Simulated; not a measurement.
**Cost against result**

Saddle point of C2H11GeN, closed shell (C₂H₇N (CNC) + GeH₄ → C₂H₉GeN ([CH3][N]([CH3])[GeH3]) + H₂; bonds formed: Ge1–N7, H2–H6; bonds broken: Ge1–H2, H6–N7), PBE0-D4/def2-TZVP structure:

```csv
atom,x (Å),y (Å),z (Å)
Ge1,-0.1504,1.5048,-0.6982
H2,-1.4198,0.1533,-1.7196
H3,0.5123,1.7096,-2.0629
H4,-1.4344,2.2846,-0.4046
H5,0.8998,2.0169,0.3572
H6,-0.8848,-0.4619,-0.8795
N7,-0.1016,-0.3587,0.0045
C8,1.1650,-1.0411,-0.2035
C9,-0.6517,-0.5051,1.3421
H10,1.4102,-1.0201,-1.2681
H11,1.0904,-2.0845,0.1160
H12,1.9748,-0.5624,0.3554
H13,-1.6711,-0.1119,1.3530
H14,-0.0556,0.0373,2.0823
H15,-0.6829,-1.5609,1.6258
```

Barriers are electronic and count from the start structure reached by relaxing down the imaginary mode.

Computed with an electronic-structure code (basis: as named in each row); correlated methods freeze the cores. Filled d shells of the heavier atoms are correlated. The def2 sets are not built for correlating such inner shells, so the correlated values are less sure here. B3LYP uses VWN-RPA correlation. Extrapolation: Hartree–Fock as exp(−7.88 √X), correlation as X^−2.97.

Times are rough, for one single point on 8 threads of a shared host (Arm Neoverse V2).

The estimate by CCSD(T) at an estimated basis limit (MP2 extrapolated from triple and quadruple zeta, plus CCSD(T) − MP2 in triple zeta) is 49.32 kcal/mol.

| method | basis | time (s) | barrier (kcal/mol) | method less estimate |
| --- | --- | --- | --- | --- |
| HF | STO-3G | under 1 | 89.33 | 40.00 |
| PBE-D4 | STO-3G | under 1 | 55.70 | 6.38 |
| SPW92 | def2-SVP | under 1 | 35.48 | -13.84 |
| B3LYP-D4 | 6-31G | under 1 | 40.62 | -8.70 |
| PBE-D4 | def2-SVP | under 1 | 41.95 | -7.38 |
| PBE0-D4 | def2-SVP | under 1 | 46.26 | -3.06 |
| SPW92 | def2-TZVPP | 1 | 36.38 | -12.94 |
| PBE-D4 | def2-TZVPP | 2 | 42.30 | -7.03 |
| BLYP-D4 | def2-TZVPP | 2 | 44.84 | -4.48 |
| B3LYP-D4 | def2-TZVPP | 2 | 47.96 | -1.37 |
| BHLYP-D4 | def2-TZVPP | 2 | 52.39 | 3.07 |
| PBE0-D4 | def2-TZVPP | 3 | 45.97 | -3.36 |
| CAM-B3LYP-D4 | def2-TZVPP | 3 | 49.79 | 0.46 |
| wB97M-V | def2-SVP | 4 | 49.31 | -0.02 |
| r2SCAN-D4 | def2-TZVPP | 4 | 45.11 | -4.22 |
| r2SCAN0-D4 | def2-TZVPP | 4 | 47.81 | -1.52 |
| B2PLYP | def2-TZVPP | 6 | 49.72 | 0.40 |
| PBE-QIDH | def2-TZVPP | 6 | 48.28 | -1.04 |
| RPA on PBE | def2-TZVPP | 6 | 48.83 | -0.50 |
| wB97X-V | def2-TZVPP | 6 | 49.93 | 0.61 |
| B97M-V | def2-TZVPP | 8 | 47.42 | -1.91 |
| wB97M-V | def2-TZVPP | 8 | 49.31 | -0.02 |
| CCSD(T) | def2-SVP | 10 | 52.65 | 3.33 |
| MP2 | def2-QZVPP | 27 | 47.65 | -1.67 |
| CCSD(T) | def2-TZVPP | 270 | 48.97 | -0.36 |

All methods are single points on the PBE0-D4 structures.

T1 diagnostic: at most 0.012.

Labels in which every atom is bracketed show which atoms are joined, not bond orders.
